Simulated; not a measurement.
One change: `C[NH][SnH2][F]` becomes `C[NH][SnH]([F])[O]C`.

PBE0-D4/def2-TZVP geometries, multiplicity 1. Each molecule was computed in one conformer, which needn't be the lowest.

Elements past krypton have def2 core potentials.

```tsv
property	`C[NH][SnH2][F]`
HOMO–LUMO gap (ωB97M-V/def2-TZVPP) / eV	10.66
HOMO–LUMO gap (PBE/def2-TZVPP) / eV	4.48
size of the dipole moment (PBE/def2-TZVPP) / D	2.27
LUMO energy (B3LYP/def2-TZVPP) / eV	-0.56
LUMO energy (PBE/def2-TZVPP) / eV	-1.15
HOMO–LUMO gap (B3LYP/def2-TZVPP) / eV	6.22
```

Q: Give the same properties after the change, and the shifts. (Estimate.)

A: Computed: 
```json
{"property": "HOMO–LUMO gap (ωB97M-V/def2-TZVPP) / eV", "`C[NH][SnH]([F])[O]C`": "10.63", "shift": "-0.03"}
{"property": "HOMO–LUMO gap (PBE/def2-TZVPP) / eV", "`C[NH][SnH]([F])[O]C`": "3.99", "shift": "-0.49"}
{"property": "size of the dipole moment (PBE/def2-TZVPP) / D", "`C[NH][SnH]([F])[O]C`": "2.83", "shift": "0.56"}
{"property": "LUMO energy (B3LYP/def2-TZVPP) / eV", "`C[NH][SnH]([F])[O]C`": "-1.00", "shift": "-0.44"}
{"property": "LUMO energy (PBE/def2-TZVPP) / eV", "`C[NH][SnH]([F])[O]C`": "-1.65", "shift": "-0.50"}
{"property": "HOMO–LUMO gap (B3LYP/def2-TZVPP) / eV", "`C[NH][SnH]([F])[O]C`": "5.82", "shift": "-0.40"}
```

Dipoles are sizes alone; their direction can turn.

B3LYP here is the variant with VWN-RPA as its local correlation; programs differ in this.

Positive LUMOs are unbound, so they and the gaps depend on the basis.

Wall times of runs on species here (10 to 14 atoms): PBE0-D4/def2-TZVPP single point (2 runs), 1.9 to 2.5 s each on 2 to 4 threads, plus one NVIDIA H100 GPU for one of the runs; PBE0-D4/def2-TZVP vibrational analysis, 94 s on 4 threads. They ran on AMD EPYC 7B13 or AMD EPYC 7R13. The hosts and some GPUs were shared, so the times are rough. The program was a development build.
